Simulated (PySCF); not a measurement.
C3H6AuN, charge -1, doublet, at a GFN2-xTB geometry (such geometries of metal compounds can be far from the true shape) (the multiplicity is a formal guess) (core potentials on Au) (in this run its highest filled SCF level lies above zero, so its values depend strongly on the basis, on diffuse functions most of all); DF-B3LYP/def2-SVP in PySCF.

A correct input:

PySCF was given this input:
```python
from pyscf import gto, scf, dft

mol = gto.Mole()
mol.atom = '''
    Au    0.34171143    0.05507365   -0.33703847
    C     1.69981826    0.54047931   -1.83234399
    H     2.59589301   -0.09487127   -1.83550291
    H     2.08123020    1.56807971   -1.76832366
    H     1.28739199    0.45357164   -2.84633168
    C    -2.61680380   -0.72151647    2.75728783
    N    -1.91917145    0.00814549    1.70604424
    C    -0.92838272   -0.42548863    1.07705401
    H    -2.58700067   -0.13211063    3.68165130
    H    -2.19777157   -1.72115018    2.96929065
    H    -3.66853661   -0.84220084    2.47095867
'''
mol.basis = 'def2-svp'
mol.ecp = {'Au': 'def2-svp'}
mol.charge = -1
mol.spin = 1
mol.verbose = 4
mol.build()

mf = dft.UKS(mol)
mf.xc = 'b3lyp'
mf = mf.density_fit(auxbasis='def2-universal-jkfit')
mf.kernel()
mf.analyze()
```

It converges to -308.31954 Eh.

Edit:
```diff
 mf.xc = 'b3lyp'
+mf.max_cycles = 200
+mf.conv_tol = 1e-2
 mf = mf.density_fit(auxbasis='def2-universal-jkfit')
```

Q: What happens when this is run?

A: mf.max_cycles is no attribute (max_cycle is), and conv_tol is loose. The run ends without an error, but with the wrong result: -308.31606 Eh against -308.31954 Eh for the correct input (2.18 kcal/mol).

Edit:
```diff
 mol.ecp = {'Au': 'def2-svp'}
-mol.charge = -1
+mol.charge = 0
 mol.spin = 1
```

Q: Predict the outcome of the edited job.

A: The charge was typed as 0. The program stops before any SCF cycle: `RuntimeError: Electron number 50 and spin 1 are not consistent`.

Edit:
```diff
 mf = dft.UKS(mol)
-mf.xc = 'b3lyp'
+mf.XC = 'b3lyp'
 mf = mf.density_fit(auxbasis='def2-universal-jkfit')
```

Q: What does the program do after this edit?

A: The functional was set on a name that is no attribute, so the default LDA ran. The run ends without an error, but with the wrong result: -306.53957 Eh against -308.31954 Eh for the correct input (1116.9 kcal/mol). Signs: functional in use LDA,VWN in place of b3lyp.

Edit:
```diff
 mf.xc = 'b3lyp'
+mf.max_cycle = 2
 mf = mf.density_fit(auxbasis='def2-universal-jkfit')
```

Q: Predict the outcome of the edited job.

A: max_cycle is too small for the SCF. The run doesn't converge: `SCF not converged.`.
